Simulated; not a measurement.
The numbers below are computed, except where a source is named.
Bk LXXXIV, configuration [Ne] 3s2 3p2.

Code: a radial shooting solver on a logarithmic mesh with Libxc functionals. Model: non-relativistic Kohn-Sham, LB94 model potential, spin-polarised, spherical densities, point nucleus; open shells are filled with parallel spins first (spin-orbit coupling, left out, can overturn this in heavy ions); relativity is left out, which matters for an element this heavy.

Energy parts (eV):
part                   energy
kinetic             536389.49
electron-nucleus  -1104525.57
Hartree              37125.33
(The LB94 potential has no energy functional, so no total or exchange-correlation energy is given.)

Orbitals (lengths in bohr, moments of r in powers of bohr; <r^-3> diverges for s and p1/2; r(90%) holds 90 % of the orbital's charge):
| orbital | occ. | eigenvalue (eV) | <r^2> | <r^-3> | <r> | r(90%) |
|---|---|---|---|---|---|---|
| 1s up | 1 | -120365.9 | 0.0003236 | - | 0.01557 | 0.0276 |
| 1s down | 1 | -120366.0 | 0.0003235 | - | 0.01557 | 0.0276 |
| 2s up | 1 | -27342.79 | 0.004820 | - | 0.06423 | 0.0980 |
| 2s down | 1 | -27342.78 | 0.004823 | - | 0.06425 | 0.0980 |
| 2p up | 3 | -26844.11 | 0.003525 | 34070 | 0.05408 | 0.0869 |
| 2p down | 3 | -26837.69 | 0.003528 | 34040 | 0.05411 | 0.0869 |
| 3s up | 1 | -11556.20 | 0.02535 | - | 0.1494 | 0.216 |
| 3s down | 1 | -11531.98 | 0.02532 | - | 0.1493 | 0.215 |
| 3p up | 2 | -11366.84 | 0.02262 | 9277 | 0.1402 | 0.206 |
| 3p down | 0 | -11347.23 | 0.02257 | 9335 | 0.1400 | 0.206 |
| 3d up | 0 | -11089.40 | 0.01637 | 1733 | 0.1195 | 0.181 |
| 3d down | 0 | -11083.82 | 0.01630 | 1740 | 0.1192 | 0.180 |
| 4s up | 0 | -6362.941 | 0.08209 | - | 0.2702 | 0.379 |
| 4s down | 0 | -6351.622 | 0.08224 | - | 0.2704 | 0.379 |

The highest occupied level is 3p up at -11366.8 eV. For comparison, the ionisation energy in NIST's Atomic Spectra Database is 13090 eV (theoretical). In exact Kohn-Sham theory the highest level is minus the ionisation energy, but local and semilocal functionals leave it too shallow, through self-interaction and a potential that decays too fast; potentials with the right tail come closer. Spin moment in Bohr magnetons: 2. Summed over all electrons, <r^2> = 0.1274 bohr^2, which gives a Langevin (diamagnetic) susceptibility term of -0.101 x 10^-6 cm^3/mol. The density falls to 0.001 e/bohr^3 at r = 0.44 bohr. The spin density at the nucleus is -8.90 e/bohr^3 (1s -23.07, 2s 49.04, 3s -34.87). The electron density at the nucleus is 6.597e+05 e/bohr^3.

The calculation behind this took 0.13 s (wall time) on one thread (processor not recorded).
